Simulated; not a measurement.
The gradient vanishes at this geometry of S2H2 (point group C2v).

```xyz
4

S      0.0000     0.0000    -0.0803
S      0.0000     0.0000     1.9011
H      1.0673     0.0000    -0.9104
H     -1.0673     0.0000    -0.9104
```
Charge 0, spin multiplicity 1.

A frequency calculation with PBE/def2-TZVP, restricted as run follows. What does it show?

First-order saddle, 972i cm⁻¹. Modes (cm⁻¹): 972i, 551, 598, 1218, 2567, 2571. The lowest imaginary mode moves mainly H4, H3. Stepping along it and relaxing lowers the energy by 25.4 kcal/mol: the network is kept, and the end is three-dimensional, 3 bonds (1 S with 1 neighbour, 1 S with 3 neighbours), SMILES [S-][SH2+] (that point against this one: sorted bond angles differing by up to 19°), and the point group is then Cs (minimum). Another start of this set ends 24.5 kcal/mol lower than the final point (SS; C2).
